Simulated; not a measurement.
Program: an electronic-structure code. Geometries: PBE0-D4/def2-TZVP. ΔE: electronic, gas phase. CCSD(T)/CBS adds triple-zeta CCSD(T) − MP2 to the extrapolated MP2 energy (def2 sets, frozen cores). This one scheme is used for every species. Functionals use def2-TZVPP. B3LYP here is the variant with VWN-RPA as its local correlation; programs differ in this. Each species was taken in one conformer, which may not be the lowest.

`OC(F)[SiH2]S` + `C[SiH3]` → `[SiH3][SiH2]S` + `CC(O)F`  (formal exchange of groups at the Si–C bond)

Is it downhill or uphill in electronic energy at CCSD(T)/CBS, and by how much? (Best estimate.)

Computed: Downhill: ΔE = -0.06 eV.

What do these levels give: r2SCAN-D4, B3LYP-D4, ωB97X-V, r2SCAN, MP2/def2-TZVPP, SCS-MP2/def2-TZVPP, CCSD/def2-TZVPP, HF/def2-QZVPP, MP2/def2-QZVPP, SCS-MP2/def2-QZVPP, MP2/CBS(def2), CCSD/CBS(def2)? (An estimate is asked.)

The calculation gave: r2SCAN-D4 -0.04, B3LYP-D4 -0.02, ωB97X-V -0.06, r2SCAN -0.05, MP2/def2-TZVPP -0.01, SCS-MP2/def2-TZVPP -0.03, CCSD/def2-TZVPP -0.09, HF/def2-QZVPP -0.17, MP2/def2-QZVPP 0.00, SCS-MP2/def2-QZVPP -0.02, MP2/CBS(def2) 0.00, CCSD/CBS(def2) -0.08 eV.

Largest T1 diagnostic among the species: 0.012.

In def2-TZVPP, CCSD(T) changes the Hartree–Fock value by +0.11 eV (the triples alone add +0.02 eV) and MP2 changes it by +0.17 eV. From PBE to PBE0 (25 % exact exchange), in def2-TZVPP and without D4, ΔE moves by −0.05 eV.

Wall-clock times of runs on species here (8 to 10 atoms): PBE0-D4/def2-TZVPP single point (4 runs), 0.7 to 10 s each; r2SCAN-D4/def2-TZVPP single point (4 runs), 1.4 to 15 s each; PBE0-D4/def2-TZVP relaxation (4 runs), 2.9 to 64 s each; PBE0-D4/def2-TZVP vibrational analysis (3 runs), 18 s to 3.9 min each. They ran on 2 to 4 threads of various Arm Neoverse and Intel Xeon processors. The hosts were shared with other jobs. The program was a development build.
